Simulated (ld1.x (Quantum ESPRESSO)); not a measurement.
**Cutoff test, iron (Fe), TM**

ld1.x (Quantum ESPRESSO) 7.5 input, shortened:

```
&input
   title='Fe', zed=26., rel=1, dft='BP', iswitch=3,
   config='[Ar] 3d6 4s2 4p0'
 /
 &inputp
   pseudotype=2, tm=.true., lloc=0,
   nlcc=.true., new_core_ps=.true., rcore=0.90
 /
3
3P  2  1   6.00   0.00  1.20  1.20  0.0
3D  3  2   6.00   0.00  1.80  1.80  0.0
3S  1  0   2.00   0.00  1.35  1.35  0.0
 &test
   configts(1)='3s2 3p6 3d6 4s2 4p0'
 /
```

Occupied shells without a wave of their own: 4s. They enter only through the test configuration that unscreens the potential, and ld1.x also counts them in the model core charge.

The pseudo-atom Hamiltonian at the reference potential is diagonalised in spherical Bessel functions j_l(qr) that vanish at 20 bohr, with q² up to the cutoff. All-electron valence levels (Ry): 3p -4.4207, 4p -0.1045, 3d -0.5620, 3s -6.9171, 4s -0.4013.

How do the lowest levels (Ry) of each channel move with the cutoff, and are there ghosts?

| cutoff (Ry) | p #1 | p #2 | p #3 | d #1 | d #2 | s #1 | s #2 | s #3 | f #1 | f #2 | Σ f·Δε (mRy) |
| --- | --- | --- | --- | --- | --- | --- | --- | --- | --- | --- | --- |
| 8 | -1.6895 | -0.0192 | 0.0681 | 0.0525 | 0.1338 | -6.2654 | -0.3294 | 0.0064 | 0.1054 | 0.2376 | 21659.4 |
| 18 | -3.3579 | -0.0640 | 0.0485 | 0.0502 | 0.1206 | -6.8774 | -0.4509 | -0.0036 | 0.1054 | 0.2375 | 10168.3 |
| 40 | -4.3272 | -0.1056 | 0.0397 | -0.2642 | 0.0568 | -6.9047 | -0.4689 | -0.0051 | 0.1054 | 0.2375 | 2375.6 |
| 60 | -4.4161 | -0.1127 | 0.0385 | -0.5335 | 0.0555 | -6.9158 | -0.4700 | -0.0052 | 0.1054 | 0.2375 | 202.0 |
| 110 | -4.4204 | -0.1131 | 0.0385 | -0.5617 | 0.0554 | -6.9170 | -0.4704 | -0.0052 | 0.1054 | 0.2375 | 3.5 |
| 180 | -4.4207 | -0.1131 | 0.0385 | -0.5620 | 0.0554 | -6.9171 | -0.4705 | -0.0052 | 0.1054 | 0.2375 | 0.0 |
| 400 | -4.4207 | -0.1131 | 0.0385 | -0.5620 | 0.0554 | -6.9171 | -0.4705 | -0.0052 | 0.1054 | 0.2375 | 0.0 |

Result: no extra level below or beside the all-electron valence levels (p, d, s, f tested); 10 mRy is reached at 90 Ry and 1 mRy at 140 Ry.

The potential misses its own reference levels by up to 0.9 eV. ld1.x takes every shell without a wave as core, so the model core holds the 4s electrons as well and exchange and correlation see them twice. This cancels in the reference configuration, but the file is broken for other ones, and its errors say nothing about a proper core correction. Its largest configuration-test error is -7534 meV.

Cost: the calculation behind this took 2.4 s (wall time) on one thread (processor not recorded).
